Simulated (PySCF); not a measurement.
Several orderings of computed values.

Species are written as SMILES; each is one conformer at its optimised geometry, gas phase, non-relativistic unless stated. Electronic properties by PySCF.

The conformers computed, where there is a choice (atom-mapped SMILES and torsion angles):
- `[CH3:1][NH:2][SiH2:3]/[CH:4]=[CH:5]/[SiH3:6]`: C1–N2–Si3–C4 160°, N2–Si3–C4–C5 124°
- `[CH3:1][NH:2][CH:3]1[SiH2:4][CH2:5][SiH2:6]1`: C1–N2–C3–Si4 -173°
- `[CH3:1][C@H:2]([OH:3])[C:4]([F:5])([F:6])[F:7]`: C1–C2–C4–F5 -67°, H–O3–C2–C1 179°
- `[CH3:1][O:2][C@H:3]([F:4])[C:5]#[N:6]`: C1–O2–C3–F4 -71°
- `[CH3:1][Se:2][c:3]1[cH:4][cH:5][cH:6][cH:7][cH:8]1`: C1–Se2–C3–C4 180°
- `[NH2:1][CH2:2][SiH:3]1[CH2:4][SiH2:5][CH2:6]1`: N1–C2–Si3–C4 -54°, H–N1–C2–Si3 170°, H–N1–C2–Si3 -72°
- `[NH2:1][C:2](=[O:3])/[CH:4]=[CH:5]\[F:6]`: N1–C2–C4–C5 3°, H–N1–C2–O3 179°, H–N1–C2–O3 1°

The conformers of `C[C@@H]1C[SiH2]N[SiH2]1` aren't listed.

Question: Rank by static isotropic polarisability, lowest first (CAM-B3LYP/def2-SVPD at PBE0-D3(BJ)/def2-SVP geometries).
A. `[C@@H]1([SiH2]N[SiH2]C1)C`
B. `FC(F)(F)[C@H](C)O`
C. `[SiH3]/C=C/[SiH2]NC`
D. `CNC1[SiH2]C[SiH2]1`

Answer: B (45.2 au), A (93.1 au), D (97.4 au), C (103.7 au).

By how much do the two ends of that ranking differ?

By 58.5 au, between `CN[SiH2]/C=C/[SiH3]` and `C[C@H](O)C(F)(F)F`.

Question: Rank by HOMO–LUMO gap, lowest first (CAM-B3LYP/def2-SVPD at PBE0-D3(BJ)/def2-SVP geometries).
A. `C[C@@H]1C[SiH2]N[SiH2]1`
B. `C[C@H](O)C(F)(F)F`
C. `[SiH2]1C([SiH2]C1)NC`
D. `CN[SiH2]/C=C/[SiH3]`

Answer: D (8.33 eV), C (8.51 eV), A (9.62 eV), B (11.34 eV).

Give the two extremes of that set in kcal/mol.

`CN[SiH2]/C=C/[SiH3]`: 192 kcal/mol; `C[C@H](O)C(F)(F)F`: 262 kcal/mol.

Question: Rank by HOMO energy, lowest first (CAM-B3LYP/def2-SVPD at PBE0-D3(BJ)/def2-SVP geometries).
A. `FC([C@@H](O)C)(F)F`
B. `CN[SiH2]/C=C/[SiH3]`
C. `CNC1[SiH2]C[SiH2]1`
D. `N1[SiH2][C@H](C)C[SiH2]1`

Answer: A (-10.33 eV), D (-8.57 eV), B (-8.14 eV), C (-7.72 eV).

Question: Rank by vertical ionisation energy, highest first (ΔSCF CAM-B3LYP/def2-SVPD at PBE0-D3(BJ)/def2-SVP geometries).
A. `CN[SiH2]/C=C/[SiH3]`
B. `C[C@H](O)C(F)(F)F`
C. `CNC1[SiH2]C[SiH2]1`
D. `C[C@@H]1C[SiH2]N[SiH2]1`

Answer: B (11.46 eV), D (9.24 eV), A (8.85 eV), C (8.42 eV).

Give the two extremes of that set in kJ/mol.

`CNC1[SiH2]C[SiH2]1`: 812 kJ/mol; `C[C@H](O)C(F)(F)F`: 1106 kJ/mol.

Question: Rank by smallest rotational constant, lowest first (PBE0-D3(BJ)/def2-SVP).
A. `CNC1[SiH2]C[SiH2]1`
B. `C[Se]c1ccccc1`
C. `CC#[N]->[Cu][CH3]`
D. `NC[SiH]1C[SiH2]C1`
E. `N#C[C@@H](F)OC`
F. `C[C](Cl)Cl` [radical]
G. `[CH2]C(Cl)Cl` [radical]

Answer: B (0.701 GHz), C (1.125 GHz), A (1.234 GHz), D (1.582 GHz), E (1.950 GHz), F (2.249 GHz), G (2.316 GHz).

By how much do the two ends of that ranking differ?

By 1.615 GHz, between `[CH2]C(Cl)Cl` [doublet state] and `C[Se]c1ccccc1`.

Question: Rank by dipole moment, lowest first (PBE0-D3(BJ)/def2-SVP).
A. `NC(=O)/C=C\F`
B. `[CH2]C(Cl)Cl` [radical]
C. `CO[C@H](F)C#N`
D. `C[C](Cl)Cl` [radical]

Answer: D (1.51 D), B (1.88 D), A (3.21 D), C (4.38 D).

Wall times: PBE0-D3(BJ)/def2-SVP geometry optimisation (8 runs, 7 to 17 atoms), 13 s to 3 min each; TDDFT CAM-B3LYP/def2-SVPD (4 runs, 12 to 17 atoms), 47 s to 2.4 min each. They ran on one thread of various Arm Neoverse processors (where recorded). The times give a sense of scale, and aren't a controlled comparison. Some hosts were shared with other jobs.
